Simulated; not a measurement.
Values are calculated unless marked as measured or tabulated.
Kinetic energies: the exact non-interacting value of the Kohn-Sham orbitals and orbital-free approximations, as 100 (|E| - |E exact|)/|E exact|, negative where the magnitude is too small. Species: Cu+ [Ar] 3d10; No+ [Rn] 5f14 7s1; Ac2+ [Rn] 7s1. Code: a radial shooting solver on a logarithmic mesh with Libxc functionals. Model: non-relativistic Kohn-Sham, exchange-only B88, spin-polarised, spherical densities, point nucleus. Every spin shell is full or empty, so the densities are truly spherical. Functionals are evaluated on that one density, not self-consistently.

| functional | Cu+ | No+ | Ac2+ |
|---|---|---|---|
| exact (hartree) | 1639.00 | 32789.7 | 23721.7 |
| Thomas-Fermi | -6.46 | -4.26 | -4.45 |
| von Weizsacker | -50.06 | -67.39 | -65.85 |
| TF + vW | +43.47 | +28.35 | +29.71 |
| TF + vW/9 | -0.91 | -0.63 | -0.65 |
| TF + vW/5 | +3.53 | +2.26 | +2.38 |
| LC94 | -0.15 | +0.04 | +0.04 |
| APBEK | -0.06 | +0.06 | +0.06 |
| revAPBEK | +0.19 | +0.18 | +0.19 |
| Perdew 92 | -0.90 | -0.63 | -0.64 |
| Thakkar | -0.58 | -0.84 | -0.79 |
| Pearson | -1.36 | -0.76 | -0.79 |
| LKT | +23.64 | +14.53 | +15.30 |
| PG1 | +18.72 | +11.30 | +11.91 |
| DePristo-Kress | -0.23 | -0.20 | -0.19 |
| Ernzerhof | -0.52 | -0.45 | -0.45 |

Time and hardware: 3 timed runs behind this took 0.25 to 0.49 s of wall time each, on one thread (processor not recorded).
